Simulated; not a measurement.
`N[CH](O)[GeH3]` + HCl → `O[CH](Cl)[GeH3]` + NH₃  (substitution at a C–N bond)

Isolated molecules relaxed with PBE0-D4/def2-TZVP; ΔE leaves out vibrations. CCSD(T)/CBS adds triple-zeta CCSD(T) − MP2 to the extrapolated MP2 energy (def2 sets, frozen cores). This one scheme is used for every species. For Ge outer-core shells are correlated without core-valence functions, which leaves a few kJ/mol of doubt a bond. Scalar relativity is left out up to krypton. One conformer a species, not always the lowest.

```json
{"level": "CCSD/def2-TZVPP", "ΔE (eV)": "-0.19"}
{"level": "HF/CBS(def2)", "ΔE (eV)": "-0.23"}
```

Task: What does CCSD(T)/CBS give? (An estimate is asked.)

Result: Computed: -0.25 eV. The listed levels differ from it by 0.06, 0.02 eV.

Largest T1 diagnostic among the species: 0.011.

CCSD(T)/CBS has its own doubt, a few kJ/mol and more with outer-core shells, so smaller differences from it don't rank the levels.

Wall-clock times of runs on species here: CCSD(T)/def2-TZVPP single point (4 runs), 0.25 s to 3.1 min each. They ran on 2 to 4 threads of various AMD EPYC and Arm Neoverse processors (where recorded). Some shared hosts; development build.
